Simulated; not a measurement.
Reactions of CH$_{5}$B$_{2}$Cl (`BB(C)Cl`).

Gas-phase electronic energies from the program, PBE0-D4/def2-TZVP geometries. CBS: MP2 limit from def2 TZ/QZ plus the TZ coupled-cluster correction, frozen cores. This one scheme is used for every species. DFT in def2-TZVPP. One conformer a species, not always the lowest.

```tsv
reaction	r2SCAN-D4 (kJ/mol)
`BB(C)Cl` + `CN[SiH2]N` → `BN[SiH2]NC` + `CBCl`	-152
`BB(C)Cl` + `N=C=O` → `CB(Cl)N=C=O` + BH₃	-111
`BB(C)Cl` + HCl → `CB(Cl)Cl` + BH₃	-94
`BB(C)Cl` + `CN[SiH2]Cl` → `BN(C)[SiH2]Cl` + `CBCl`	-148
`BB(C)Cl` + `N=CCF` → `BC(=N)CF` + `CBCl`	-1
`BB(C)Cl` + `O[SiH3]` → `CB(Cl)[SiH2]O` + BH₃	20
`BB(C)Cl` + `NCS[SiH3]` → `CNCS[SiH3]` + `BBCl`	68
`BB(C)Cl` + `[NH2][Al]([OH])[SiH3]` → `C[O][Al]([NH2])[SiH3]` + `BBCl`	116
`BB(C)Cl` + `C=C(N)O` → `BOC(=C)N` + `CBCl`	-135
`BB(C)Cl` + CH₄ → `BB(C)C` + HCl	105
```

(1) Give the CCSD(T)/CBS values in the same order. (An estimate is asked.)

Largest T1 diagnostic: 0.018, for `N=C=O`.

Answers

(1) Computed: -155, -114, -96, -154, -6, 15, 69, 115, -140, 102 kJ/mol.

Wall times of runs on species here (2 to 14 atoms): PBE0-D4/def2-TZVPP single point (24 runs), 0.2 to 4.2 s each; PBE0-D4/def2-TZVP vibrational analysis (19 runs), 1.5 s to 3.1 min each. They ran on 2 to 4 threads of various AMD EPYC, Arm Neoverse and Intel Xeon processors (where recorded). Some hosts were shared, and the program was a development build.
